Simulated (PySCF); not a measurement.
## Computed structure and properties of Yb(Cp)3

System: Yb(Cp)3 (singlet in the valence; each metal's 4f electrons, 13 of them, lie in its core potential, out of spins and levels); start: template (C3h). Method: PySCF 2.14.0, RKS r2SCAN, Yb lcecp-1-SVP with ECP59, C def2-SVP, H def2-SVP; non-relativistic Hamiltonian with scalar-relativistic core potentials where named; density fitting; no spin-orbit coupling.

Input of the relaxation:

```python
mol = gto.M(atom='''
Yb    -0.00000     0.00000    -0.00000
C      2.20764    -1.21001     0.00000
C      2.20761    -0.37390    -1.15080
C      2.20762     0.97890    -0.71120
C      2.20762     0.97890     0.71120
C      2.20761    -0.37390     1.15080
H      2.25765    -2.30000     0.00000
H      2.25761    -0.71071    -2.18740
H      2.25762     1.86072    -1.35190
H      2.25762     1.86072     1.35190
H      2.25761    -0.71071     2.18740
C     -0.05592     2.51687    -0.00000
C     -0.78000     2.09879    -1.15080
C     -1.95156     1.42241    -0.71120
C     -1.95156     1.42241     0.71120
C     -0.78000     2.09879     1.15080
H      0.86303     3.10518    -0.00000
H     -0.51331     2.31050    -2.18740
H     -2.74024     1.02480    -1.35190
H     -2.74024     1.02480     1.35190
H     -0.51331     2.31050     2.18740
C     -2.15171    -1.30687     0.00000
C     -1.42761    -1.72490    -1.15080
C     -0.25606    -2.40131    -0.71120
C     -0.25606    -2.40131     0.71120
C     -1.42761    -1.72490     1.15080
H     -3.12068    -0.80519     0.00000
H     -1.74430    -1.59979    -2.18740
H      0.48262    -2.88552    -1.35190
H      0.48262    -2.88552     1.35190
H     -1.74430    -1.59979     2.18740''',
    basis={'Yb': 'lcecp-1-SVP', 'C': 'def2-SVP', 'H': 'def2-SVP'},
    ecp={'Yb': 'lcecp-1-SVP'},
    charge=0, spin=0)
mf = dft.RKS(mol, xc='R2SCAN')
mf.grids.atom_grid = (50, 194)  # f atoms: unpruned, at least (60, 302)
mf = mf.density_fit()  # fitting sets: Yb AutoAux, C def2-universal-JKFIT, H def2-universal-JKFIT
mf.conv_tol = 1e-08; mf.max_cycle = 55
mf.kernel(dm0)  # dm0: converged density of the start geometry
# quasi-Newton relaxation in Cartesian coordinates to a largest gradient under 0.00045 Eh/bohr, steps kept in the point group
```

Run from Python with OMP_NUM_THREADS=8; the lines above give its settings. Where DIIS fails, smearing, a level shift and second-order steps follow.
It took 6.2 min on 8 threads of Arm Neoverse V1, with other jobs on the host, from the converged density of the start.

Course of the relaxation:

```
step  energy above end (eV)  largest force component within the symmetry (eV/Å)
   0                 0.9022                                               1.304
   1                 0.5109                                               0.732
   2                 0.1776                                               0.261
   3                 0.0720                                               0.123
   4                 0.0244                                               0.097
   5                 0.0047                                               0.044
   6                 0.0009                                               0.025
   7                 0.0004                                               0.013
   8                 0.0002                                               0.010
   9                 0.0001                                               0.008
  10                 0.0000                                               0.011
  11                 0.0000                                               0.007
```

Relaxed geometry (C3h):

```xyz
31

Yb    0.0000    0.0000    0.0000
C     2.4236   -1.2209    0.0000
C     2.3808   -0.3906   -1.1467
C     2.3655    0.9647   -0.7079
C     2.3655    0.9647    0.7079
C     2.3808   -0.3906    1.1467
H     2.4564   -2.3098    0.0000
H     2.4155   -0.7277   -2.1854
H     2.3706    1.8436   -1.3539
H     2.3706    1.8436    1.3539
H     2.4155   -0.7277    2.1854
C    -0.1545    2.7093    0.0000
C    -0.8521    2.2572   -1.1467
C    -2.0183    1.5662   -0.7079
C    -2.0183    1.5662    0.7079
C    -0.8521    2.2572    1.1467
H     0.7721    3.2822    0.0000
H    -0.5775    2.4558   -2.1854
H    -2.7818    1.1312   -1.3539
H    -2.7818    1.1312    1.3539
H    -0.5775    2.4558    2.1854
C    -2.2691   -1.4885    0.0000
C    -1.5287   -1.8665   -1.1467
C    -0.3473   -2.5310   -0.7079
C    -0.3473   -2.5310    0.7079
C    -1.5287   -1.8665    1.1467
H    -3.2285   -0.9724    0.0000
H    -1.8380   -1.7280   -2.1854
H     0.4113   -2.9747   -1.3539
H     0.4113   -2.9747    1.3539
H    -1.8380   -1.7280    2.1854
```

| contact | Å |
| --- | --- |
| Yb1–C4 (Cp) | 2.651 |
| Yb1–C14 (Cp) | 2.651 |
| Yb1–C24 (Cp) | 2.651 |

On the finer grid (75, 302):

The HOMO is -4.86 eV and the LUMO is -1.98 eV. The dipole about the centre of mass is 0.00 D. The set of Mulliken populations of Yb1 outside the core potential is s 2.37, p 6.51, d 1.46, f 0.03 and the D3(BJ) dispersion energy (not in the energies) is -0.362 eV.

```tsv
atom	Mulliken (e)	Löwdin (e)	spin (e)
Yb1	0.63	0.23	0.00
C2	-0.04	-0.05	0.00
C3	-0.12	-0.07	0.00
C4	-0.08	-0.06	0.00
C5	-0.08	-0.06	0.00
C6	-0.12	-0.07	0.00
H7	0.04	0.04	0.00
H8	0.05	0.05	0.00
H9	0.04	0.05	0.00
H10	0.04	0.05	0.00
H11	0.05	0.05	0.00
C12	-0.04	-0.05	0.00
C13	-0.12	-0.07	0.00
C14	-0.08	-0.06	0.00
C15	-0.08	-0.06	0.00
C16	-0.12	-0.07	0.00
H17	0.04	0.04	0.00
H18	0.05	0.05	0.00
H19	0.04	0.05	0.00
H20	0.04	0.05	0.00
H21	0.05	0.05	0.00
C22	-0.04	-0.05	0.00
C23	-0.12	-0.07	0.00
C24	-0.08	-0.06	0.00
C25	-0.08	-0.06	0.00
C26	-0.12	-0.07	0.00
H27	0.04	0.04	0.00
H28	0.05	0.05	0.00
H29	0.04	0.05	0.00
H30	0.04	0.05	0.00
H31	0.05	0.05	0.00
```

The 4f levels lie in the core potential and are missing. Their spin isn't counted.

No frequency check is given here. The steps kept the symmetry C3h of the start, so a lower state may lie off it.

Taking off one Cp (charge -1, singlet; the rest: singlet) in vacuum, both parts rigid, costs 7.99 eV; the small basis without counterpoise inflates it. Most of it is the attraction of opposite charges; other ways to part are cheaper, and one spin state was tried for the rest.

Rigid scan of Cp along the line from its metal, all other atoms held (where the atom bridges, its other bond changes as well):

distance to the ring centre (Å), energy (eV) and a bar:
```
     2.09      0.683 #######
     2.19      0.271 ###
     2.29      0.062 #
     2.39      0.000 
     2.49      0.048 
     2.59      0.168 ##
     2.79      0.540 #####
     3.09      1.231 ############
     3.49      2.131 #####################
     3.99      3.056 ##############################
```

One start shape was tried, so this needn't be the lowest isomer.

An lcecp potential fixes the number of 4f electrons, so in runs with it no electron can move into or out of that shell.
